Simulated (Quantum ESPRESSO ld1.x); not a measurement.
Values are calculated unless marked as measured or tabulated.
Species: the americium ion Am55+. Configuration: [Kr] 4d4. Code: ld1.x of Quantum ESPRESSO 7.5. Model: scalar-relativistic Kohn-Sham, LDA (Slater exchange, VWN5 correlation), spin-polarised, spherical densities, point nucleus; open shells are filled with parallel spins first.

Normalised radial functions P(r) = r R(r), r in bohr:

```
   r/bohr * 4p down (the largest magnitude, 2.1, reaches the edge; | marks zero)
0.0005283                             *
0.0007572                             *
 0.001077                             *
 0.001543                             *
 0.002194                             |*
 0.003145                             |*
 0.004472                             | *
  0.00641                             |  *
 0.009188                             |    *
  0.01306                             |       *
  0.01873                             |          *
  0.02663                             |            *
  0.03816                             |          *
  0.05426                             | *
  0.07778                  *          |
   0.1115            *                |
   0.1585                         *   |
   0.2272                             |                    *
   0.3231                             |                          *
   0.4631                             |           *
   0.6584                             | *
   0.9438                             *
```

4p down: eigenvalue -3695.7 eV, 2 radial nodes at r = 0.0576, 0.168 bohr, <r> = 0.296 bohr, 90 % of the charge inside 0.423 bohr.

Time and hardware: the calculation behind this took 0.85 s of wall time on one thread (processor not recorded).
